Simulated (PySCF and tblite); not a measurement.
Values are calculated unless marked as measured or tabulated.
C₆H₅F₃O, numbered as in [F:1][CH2:2][c:3]1[cH:4][o:5][cH:6][c:7]1[CH:8]([F:9])[F:10].

The ensemble was built from 90 distance-geometry starts (ETKDG and KDG, MMFF94s, GFN2-xTB) and rests on GFN2-xTB geometries. Weights use B3LYP-D3(BJ)/def2-SVP (IEF-PCM, methanol) energies plus GFN2-xTB zero-point and thermal terms (modes under about 100 cm⁻¹ blended into free rotors). Symmetry numbers and mirror images are counted. Conformers within 2.5 kcal/mol (GFN2-xTB free energy) were kept, 4 at most. GIAO shieldings: wB97X-D/pcSseg-1 (IEF-PCM, methanol). Shifts are against TMS (¹H), TMS (¹³C) at the same level. Programs: PySCF with density fitting and tblite.

Torsions listed: F1–C2–C3–C4, C3–C7–C8–F9. Of a mirror pair one member is shown.

| conformer | shape | symmetry | E(GFN2) kcal/mol | E(DFT) kcal/mol |
| --- | --- | --- | --- | --- |
| 1 | -120°, 73° | C1 (pair) | 0.45 | 0.00 |
| 2 | 0°, -58° | Cs | 0.00 | 0.15 |

Question: How much do the weights at 298.15 K and the averaged shift of C4 depend on how the conformers are weighted?

Answer: 
```tsv
weighting	1 (%)	2 (%)	δ (ppm)	rms dipole (D)
DFT energy with thermal terms, symmetry and mirror images (full scheme)	70	30	149.9	2.80
DFT energy with symmetry and mirror images	72	28	149.9	2.80
bare DFT energy	56	44	149.2	2.77
GFN2-xTB energy with symmetry and mirror images	48	52	148.8	2.76
GFN2-xTB free energy	46	54	148.7	2.76
leading conformer alone	100	0	151.3	2.85
equal weights	50	50	148.8	2.76
```

The largest departure from the full scheme, 1.5 ppm, comes with: leading conformer alone.

The minima are those of GFN2-xTB; planar forms about aryl–S or allylic bonds may be saddles in DFT.


Conformer gaps in def2-SVP on xTB geometries can be 2 kcal/mol too large for S=O, P=O and other polar bonds.

Timing: the run behind this (15 atoms in its input) took 96 s (wall time) on one thread of Arm Neoverse V1. The host was shared with other jobs.
